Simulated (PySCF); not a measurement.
A species of formula C6H6O3 has this rotational fingerprint, computed with PBE0/pcSseg-1 in PySCF (dipole) on a GFN2-xTB geometry, gas phase:

```
Rotational constants : A = 4583, B = 1096, C = 889.4 MHz
Dipole components    : |μa| = 1.16 D, |μb| = 1.44 D, |μc| = 0.00 D
Inertial defect      : -3.17 u·Å²
κ                    : -0.89
```

Problem. Which structure is it? (One computed conformer of each.)
A. `[CH3:1][C:2](=[O:3])[C:4]1=[CH:5][O:6][C:7](=[O:8])[CH2:9]1` with C1–C2–C4–C5 180°
B. `[CH3:1][O:2][C:3](=[O:4])[c:5]1[cH:6][cH:7][cH:8][o:9]1` with C1–O2–C3–O4 0°, O2–C3–C5–C6 180°
C. `[CH3:1][CH2:2][C:3]1=[CH:4][C:5](=[O:6])[O:7][C:8]1=[O:9]` with C1–C2–C3–C4 0°

Solution. B. It is COC(=O)c1ccco1, an asymmetric top, point group Cs. The candidates at the same level (rigid rotor, commonest isotopes):

| SMILES | A (MHz) | B (MHz) | C (MHz) | μa (D) | μb (D) | μc (D) | Δ (u·Å²) | point group | rotor |
| --- | --- | --- | --- | --- | --- | --- | --- | --- | --- |
| COC(=O)c1ccco1 | 4583 | 1096 | 889.4 | 1.16 | 1.44 | 0.00 | -3.17 | Cs | asymmetric top |
| CCC1=CC(=O)OC1=O | 2646 | 1346 | 902.0 | 4.43 | 2.22 | 0.00 | -6.22 | Cs | asymmetric top |
| CC(=O)C1=COC(=O)C1 | 4177 | 1048 | 846.6 | 1.36 | 2.04 | 0.00 | -6.26 | Cs | asymmetric top |

`CCC1=CC(=O)OC1=O` has A 42 % too low; `CC(=O)C1=COC(=O)C1` has A 9 % too low. In the right answer the mirror of this Cs structure is the ab plane, so μc vanishes by symmetry. No structure here is proved a minimum.

Cost: 3 timed runs behind this (PBE0/pcSseg-1 NMR shielding; inputs of 15 atoms) took 19 to 72 s of wall time each, on one thread of Arm Neoverse V2 (where recorded). Some hosts were shared with other jobs.
